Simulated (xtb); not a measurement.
BF₃, charge -1, doublet, at a GFN2-xTB geometry (a state made from the parent by changing its charge; the spin is typed, not shown lowest), atoms displaced at random by about 0.06 Å a coordinate; GFN2-xTB run with xtb 6.7.1.

Starting point, a job that works:

Here is a job for xtb.
```
$ xtb mol.xyz --gfn 2 --chrg -1 --uhf 1 --ohess --json

# file mol.xyz
4

B     -0.06408297     0.17274275     0.35918886
F     -1.27797736    -0.60200601     0.14874446
F      0.03018202     1.04915515    -0.83689232
F      1.13641948    -0.68410186     0.24815913
```

It converges to -15.70824 Eh.

Edit:
```diff
-$ xtb mol.xyz --gfn 2 --chrg -1 --uhf 1 --ohess --json
+$ xtb mol.xyz --gfn 2 --chrg -1 --uhf 1 --ohess --charge=0 --json
```

Task: What does the program do after this edit?

Result: An option is misspelt. The program ignores the option; the run is otherwise unchanged.

Edit:
```diff
-$ xtb mol.xyz --gfn 2 --chrg -1 --uhf 1 --ohess --json
+$ xtb mol.xyz --gfn 2 --chrg -1 --uhf 1 --ohess --alpb watre --json
```

Task: What does the program do after this edit?

Result: The solvent name is misspelt. The program stops before any SCF cycle: `-1- solv_model_loadInternalParam: solvent: 'watre' is not parametrized`.

Edit:
```diff
-$ xtb mol.xyz --gfn 2 --chrg -1 --uhf 1 --ohess --json
+$ xtb mol.xyz --gfn 3 --chrg -1 --uhf 1 --ohess --json
```

Task: What happens when this is run?

Result: --gfn 3 names no method. The program accepts it and gives the same energy as the correct input, -15.70824 Eh, so here the slip does no harm.
